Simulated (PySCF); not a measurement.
What does the GFN2-xTB structure of `FC(F)(F)Cc1cn[nH]c1` look like in three dimensions?

Z-matrix in Å and degrees, rows numbered from 1:
```
F 
C   1  1.3440
F   2  1.3394  1  106.49
F   2  1.3428  1  106.25  3   113.28
C   2  1.5188  1  111.93  3  -123.52
C   5  1.4936  2  110.48  1   179.51
C   6  1.4071  5  127.73  2  -106.65
N   7  1.3157  6  110.93  5   178.90
N   8  1.3271  7  105.90  6    -0.33
C   9  1.3461  8  112.46  7     0.16
H   5  1.0925  2  107.34  1   -58.87
H   5  1.0910  2  107.61  1    58.78
H   7  1.0710  6  128.31  5    -1.35
H   9  1.0080  8  119.80  7  -179.68
H  10  1.0707  6  130.96  5     1.07
```

N8 (pyridine-type nitrogen) is bent (angle 105.9°). The 4 C–C bonds span 1.380 Å (C6–C10, aromatic) to 1.519 Å (C2–C5, drawn single), a spread of 0.139 Å. N9 (pyrrole-type nitrogen) is planar (angles 127.7°, 119.8° and 112.5°, sum 360.0°, 0.00 Å off the plane of its three neighbours). The C–N distances run from 1.316 Å (C7–N8, aromatic) to 1.346 Å (N9–C10, aromatic), a spread of 0.030 Å.

Computed geometry: GFN2-xTB, gas phase.

Point group: C1 (no symmetry element, even within 0.4 Å). GFN2-xTB frequencies: not computed here. The numbers are those of one conformer (C2–C5–C6–C7 -107°).

Run time: the TDDFT B3LYP/def2-SVPD run behind this (15 atoms in its input) took 42 s of wall time on one thread (processor not recorded).
